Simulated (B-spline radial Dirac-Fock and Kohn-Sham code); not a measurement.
Model: Dirac-Fock energy differences between relaxed states, corrected for Breit and QED terms. Program: a radial B-spline solver. Correlation and solid-state effects are left out.

Q: Identify the element and charge state from the binding energies below (tabulated ground configuration; the least bound level is included).

```csv
level,binding energy (eV)
L1,28476.2
M2,7088.9
M4,4971.5
N4,1189.5
N7,678.7
P1,135.8
"O6,7",77.56
```

A: Md⁵⁺: Z = 101 with 96 electrons, [Rn] 5f10.

Q: Identify the element and charge state from the binding energies below (tabulated ground configuration; the least bound level is included).

```csv
level,binding energy (eV)
1s,65006.7
2s,14054.8
2p1/2,13571.5
2p3/2,12516.7
3s,5453.3
3p1/2,5255.7
3p3/2,4988.2
```

A: Yb⁵²⁺: Z = 70 with 18 electrons, [Ne] 3s2 3p6. The hydrogen-like estimate √(E/Ry) = 69.1 for the K level lies 0.9 below Z (screening lowers it, relativity raises it); the outermost level, at 4988.2 eV, points to the charge.

Q: Identify the element and charge state from the binding energies below (tabulated ground configuration; the least bound level is included).

```tsv
level	binding energy (eV)
1s	94403.7
3p1/2	5145.4
3p3/2	4588.9
3d3/2	4090.9
4p1/2	2036.5
4d3/2	1653.6
4f	1354.6
```

A: Po³⁴⁺: Z = 84 with 50 electrons, [Kr] 4d10 4f4. The hydrogen-like estimate √(E/Ry) = 83.3 for the K level lies 0.7 below Z (screening lowers it, relativity raises it); the outermost level, at 1354.6 eV, points to the charge.

Q: Identify the element and charge state from the binding energies below (tabulated ground configuration; the least bound level is included).

| level | binding energy (eV) |
| --- | --- |
| 1s | 79582.6 |
| 2s | 19305.8 |
| 2p | 18012.6 |

A: Re⁶⁹⁺: Z = 75 with 6 electrons, [He] 2s2 2p2. The hydrogen-like estimate √(E/Ry) = 76.5 for the K level lies 1.5 above Z (screening lowers it, relativity raises it); the outermost level, at 18012.6 eV, points to the charge.

Q: Identify the element and charge state from the binding energies below (tabulated ground configuration; the least bound level is included).

```tsv
level	binding energy (eV)
2s	2246.0
2p1/2	2032.1
3s	384.9
3d5/2	156.4
4s	65.22
4p1/2	43.02
4p3/2	41.81
```

A: Sr²⁺: Z = 38 with 36 electrons, [Ar] 3d10 4s2 4p6.

Values without a named source are computed, but for edge energies of neutral atoms, which are taken from tables.
